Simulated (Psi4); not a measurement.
Psi4 was given this input:
```
memory 2 GB

molecule {
-1 1
C    -0.03158867    1.10849493    0.00618882
S     0.01982142   -0.69556393   -0.00388339
H    -1.06837494    1.46368151   -0.03291479
H     0.43481506    1.50121040    0.91770101
H     0.50594923    1.51316136   -0.85978488
}

set {
  basis def2-sv(p)
}

energy('lccd')
print_variables()
```

Question: Give the number of basis functions at the level Psi4 with LCCD/def2-SV(P).

Answer: 38

Question: What is the computed MP2 correlation energy (LCCD/def2-SV(P))?

Answer: -0.2641 Eh

Question: Predict the total energy from LCCD/def2-SV(P).

Answer: -437.2502 Eh

Question: Give the nuclear repulsion energy at the level LCCD/def2-SV(P).

Answer: 48.2298 Eh

A gas-phase anion may not be bound at this level; its values then depend on the basis.
